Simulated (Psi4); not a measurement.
Input for Psi4:
```
memory 2 GB

molecule {
0 1
  O    -0.03219574    0.01611315    0.66978750
  C     0.02502329   -0.01252352   -0.52057460
  H     0.02949294    0.89965871   -1.14088032
  H     0.07793327   -0.95342279   -1.09397208
}

set basis aug-cc-pvdz
set freeze_core true
set mp2_type conv
set scf_type pk
set puream true
set d_convergence 1e-8

energy('ccsd(t)')
print_variables()
```

Task: What is the computed coupled-cluster correlation energy (without the perturbative part) (CCSD(T)/aug-cc-pVDZ (Psi4))?

Result: -0.3460 Eh

Task: What is the computed number of basis functions (CCSD(T)/aug-cc-pVDZ)?

Result: 64

Task: Estimate the total energy that CCSD(T)/aug-cc-pVDZ returns for this input.

Result: -114.243484 Ha

Task: Give the nuclear repulsion energy at the level CCSD(T)/aug-cc-pVDZ.

Result: 31.5501 Eh

Task: What MP2 correlation energy does CCSD(T)/aug-cc-pVDZ give?

Result: -0.3314 Eh
